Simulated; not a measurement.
The numbers below are computed, except where a source is named.
Species: Mn+. Configuration: [Ne] 3s2 3p4 3d5 4s1 4f2 (not the ground configuration).

Level of theory: scalar-relativistic Kohn-Sham, TASK exchange with Perdew-Wang LDA correlation, spin-polarised, spherical densities, finite nucleus; open shells are filled with parallel spins first; meta-GGA in the generalised Kohn-Sham scheme; Fermi nuclear charge, rms radius 3.7057 fm (a radial shooting solver on a logarithmic mesh with Libxc functionals).

Energy parts (Ry):
part                       energy
total                 -2305.76146
kinetic                2330.58755
electron-nucleus      -5445.58162
Hartree                 910.89660
exchange-correlation   -101.66400

Orbitals (lengths in bohr, moments of r in powers of bohr; <r^-3> diverges for s and p1/2; r(90%) holds 90 % of the orbital's charge):
orbital  occ.  eigenvalue (Ry)     <r^2>      <r>    <r^-3>  r(90%)
1s up       1        -477.7681  0.005008  0.06100         -   0.109
1s down     1        -477.6633  0.005006  0.06099         -   0.109
2s up       1        -58.61313   0.09266   0.2799         -   0.435
2s down     1        -58.20353   0.09156   0.2784         -   0.431
2p up       3        -50.11926   0.07539   0.2474     418.9   0.406
2p down     3        -49.75425   0.07432   0.2459     422.1   0.402
3s up       1         -9.66341    0.7981   0.8329         -    1.24
3s down     1         -8.61787    0.8263   0.8479         -    1.26
3p up       3         -7.22941    0.8818   0.8680     56.21    1.32
3p down     1         -6.16516    0.9192   0.8867     52.28    1.35
3d up       5         -3.35569     1.127   0.9572     5.438    1.57
4s up       1         -1.91474     5.414    2.188         -    3.17
4f up       2         -0.19779     57.41    7.175  0.007005    10.3

The highest occupied level is 4f up at -2.691 eV. The spin density at the nucleus is 12.86 e/bohr^3 (1s -2.07, 2s -4.75, 3s 5.56, 4s 14.12).

Empty levels of this run are not shown, since the potential may be unsettled where no density lies.

Timing: the run behind this took 0.27 s of wall time on one thread of Arm Neoverse N1. The host was shared with other jobs.
